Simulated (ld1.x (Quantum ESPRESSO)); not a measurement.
# lanthanum: RRKJ pseudisation with BLYP, scalar-relativistic reference atom.

ld1.x (Quantum ESPRESSO) 7.5 input, shortened:

```
&input
   title='La', zed=57., rel=1, dft='BLYP', iswitch=3,
   config='[Xe] 4f0 5d1 6s2 6p0'
 /
 &inputp
   pseudotype=2, tm=.false., lloc=0,
   nlcc=.true., rcore=0.65
 /
4
5P  2  1   6.00   0.00  3.15  3.15  0.0
5D  3  2   1.00   0.00  2.65  2.65  0.0
4F  4  3   0.00   0.00  0.90  0.90  0.0
5S  1  0   2.00   0.00  1.50  1.50  0.0
 &test
   configts(1)='4f0 5s2 5p6 5d1 6s2 6p0'
 /
```

Occupied shells without a wave of their own: 6s. They enter only through the test configuration that unscreens the potential, and ld1.x also counts them in the model core charge.

All-electron outer shells of the reference configuration (BLYP, scalar-relativistic, ld1.x):

```
shell  level (eV)  outermost node (bohr)  outermost maximum (bohr)
   4p     -199.61                   0.34                      0.63
   4d     -103.54                   0.32                      0.68
   5s      -38.70                   0.77                      1.41
   5p      -22.14                   0.83                      1.58
   4f       -4.12                      –                      0.75
   6s       -3.52                   1.86                      3.79
   5d       -2.90                   0.95                      2.24
   6p       -1.20                   2.21                      5.05
```

What the tests gave:

* Cutoffs needed: 45 Ry and 90 Ry (the cutoffs (Ry, on a coarse ladder) from which the occupation-weighted sum of valence levels, in a spherical-Bessel basis at the reference potential, stays within 10 and 1 mRy of its value at 400 Ry) The cutoffs count occupied waves only; the empty 4f level needs 230 Ry at the loose tolerance.
* Ghost test: no extra level below or beside the all-electron valence levels (p, d, f, s tested) (spherical-Bessel basis up to 400 Ry, 20 bohr box)
* Largest excitation error: -788 meV (all-electron minus pseudo) for 4f0 5s2 5p6 5d0 6s0 6p0, out of 7 test configurations

ld1.x takes every shell without a wave as core, so the model core holds the 6s electrons as well and exchange and correlation see them twice. This cancels in the reference configuration, but the file is broken for other ones, and its errors say nothing about a proper core correction.

Generation and tests took about 1.5 s on one core of a shared server CPU.
